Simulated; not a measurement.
BC₄⁻. Total charge -1; triplet. Geometry r2SCAN-D4/def2-SVP, that of the neutral doublet; atoms count from 1.

Cartesian coordinates in Å:
```
B -0.331 -0.366 -2.605
C 0.325 0.360 2.557
C -0.159 -0.176 -1.249
C 0.164 0.181 1.288
C 0.001 0.001 0.009
```

At PBE0-D4/def2-TZVPD a singlet of charge -1 lies 0.98 eV below the triplet at the same geometry. The structure comes from a short search, and lower isomers may exist.

Problem. Estimate the Mulliken populations from the PBE0/def2-TZVPD orbitals of the program.

Solution. 
```tsv
atom	charge (e)	spin (α − β)
B1	-0.65	1.69
C2	-0.91	0.29
C3	-0.05	-0.40
C4	0.07	-0.10
C5	0.54	0.52
```
Mulliken values and Mayer orders depend strongly on the basis. With diffuse functions, as here, like atoms can get unlike values, and bond orders can come out too low or too high.

Problem. Where does the spin sit?

Solution. Summed by element: B 1.69, C 0.31, of 2 unpaired in all. Largest on single atoms: B1 1.69, C5 0.52, C3 -0.40.

Problem. And the Mayer bond orders between bonded heavy atoms (over 0.3)?

Solution. B1–C3 1.84 (1.38 Å); C2–C4 0.62 (1.29 Å); C3–C5 1.91 (1.28 Å); C4–C5 1.05 (1.30 Å).
